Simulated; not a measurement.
`C[Si](F)(Cl)Br` + `O=C=[N][Ge]([F])([F])[F]` → `C[Si](F)(Cl)N=C=O` + `[F][Ge]([F])([F])[Br]`  (redistribution)

Isolated molecules relaxed with PBE0-D4/def2-TZVP; ΔE leaves out vibrations. CBS: MP2 limit from def2 TZ/QZ plus the TZ coupled-cluster correction, frozen cores. DFT in def2-TZVPP. For Br, Ge outer-core shells are correlated without core-valence functions, which leaves a few kJ/mol of doubt a bond. Scalar relativity is left out up to krypton. One conformer a species, not always the lowest.

```csv
level,ΔE (kcal/mol),difference from CCSD(T)/CBS
LDA (SPW92),-9.9,-1.8
PBE-D4,-9.6,-1.5
BLYP-D4,-10.8,-2.7
r2SCAN-D4,-9.8,-1.7
BHLYP-D4,-10.0,-1.9
CAM-B3LYP-D4,-10.3,-2.2
r2SCAN,-9.8,-1.7
BHLYP,-10.4,-2.3
RPA@PBE/def2-TZVPP,-7.9,0.2
MP2/def2-TZVPP,-7.9,0.2
SCS-MP2/def2-TZVPP,-8.1,0.0
CCSD/def2-TZVPP,-8.3,-0.2
CCSD(T)/def2-TZVPP,-8.1,0.0
MP2/def2-QZVPP,-7.8,0.3
SCS-MP2/def2-QZVPP,-8.0,0.1
MP2/CBS(def2),-7.8,0.3
CCSD(T)/CBS,-8.1,0
```

Largest T1 diagnostic among the species: 0.014.

From BLYP to BHLYP (50 % exact exchange), in def2-TZVPP and without D4, ΔE moves by +0.8 kcal/mol. In def2-TZVPP, CCSD(T) changes the Hartree–Fock value by +1.1 kcal/mol (the triples alone add +0.1 kcal/mol) and MP2 changes it by +1.4 kcal/mol.

CCSD(T)/CBS has its own doubt, a few kJ/mol and more with outer-core shells, so smaller differences from it don't rank the levels.

Wall times of runs on species here: PBE0-D4/def2-TZVP vibrational analysis (4 runs), 55 s to 2.5 min each. They ran on 2 to 4 threads of various AMD EPYC, Arm Neoverse and Intel Xeon processors (where recorded), plus one NVIDIA H100 GPU for one of the runs. Some shared hosts and GPUs; development build.
